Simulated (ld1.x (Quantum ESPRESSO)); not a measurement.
# How hard is this polonium (Po) RRKJ potential?

| Quantity | Value |
| --- | --- |
| Element | Po (Z = 84) |
| Generator | ld1.x (Quantum ESPRESSO) 7.5 |
| Type | norm-conserving RRKJ (Kleinman–Bylander form) |
| Functional | PBE |
| Relativity | scalar-relativistic |
| Frozen core | [Xe] 4f14 |
| Valence charge | 16 |
| Reference configuration | 5d10 6s2 6p4 |
| Partial waves | 6p (bound): rc 1.85 bohr; 5d (bound): rc 1.30 bohr; 6s (bound): rc 1.90 bohr |
| Local potential | the s channel |
| Core correction | none |
| rho0 | 0.001 |

The pseudo-atom Hamiltonian at the reference potential is diagonalised in spherical Bessel functions j_l(qr) that vanish at 20 bohr, with q² up to the cutoff. All-electron valence levels (Ry): 6p -0.4132, 5d -2.4423, 6s -1.2430.

Question: How do the lowest levels (Ry) of each channel move with the cutoff, and are there ghosts?

Answer:

```tsv
cutoff (Ry)	p #1	p #2	d #1	s #1	s #2	f #1	f #2	Σ f·Δε (mRy)
8	-0.3918	0.0246	-0.1938	-1.1820	-0.0450	0.1110	0.2313	22693.6
15	-0.3956	0.0244	-0.7735	-1.2271	-0.0493	0.1110	0.2313	16791.9
30	-0.4119	0.0236	-2.1589	-1.2408	-0.0502	0.1110	0.2313	2844.4
45	-0.4131	0.0235	-2.4244	-1.2425	-0.0504	0.1110	0.2313	181.4
60	-0.4132	0.0235	-2.4312	-1.2429	-0.0504	0.1110	0.2313	111.8
90	-0.4132	0.0235	-2.4406	-1.2430	-0.0504	0.1110	0.2313	17.7
140	-0.4132	0.0235	-2.4422	-1.2430	-0.0504	0.1110	0.2313	1.8
200	-0.4132	0.0235	-2.4424	-1.2430	-0.0504	0.1110	0.2313	0.4
400	-0.4132	0.0235	-2.4424	-1.2430	-0.0504	0.1110	0.2313	0.0
```

Result: no extra level below or beside the all-electron valence levels (p, d, s, f tested); 10 mRy is reached at 100 Ry and 1 mRy at 160 Ry.

Time and hardware: the calculation behind this needed 2.9 s of wall time on one thread (processor not recorded).
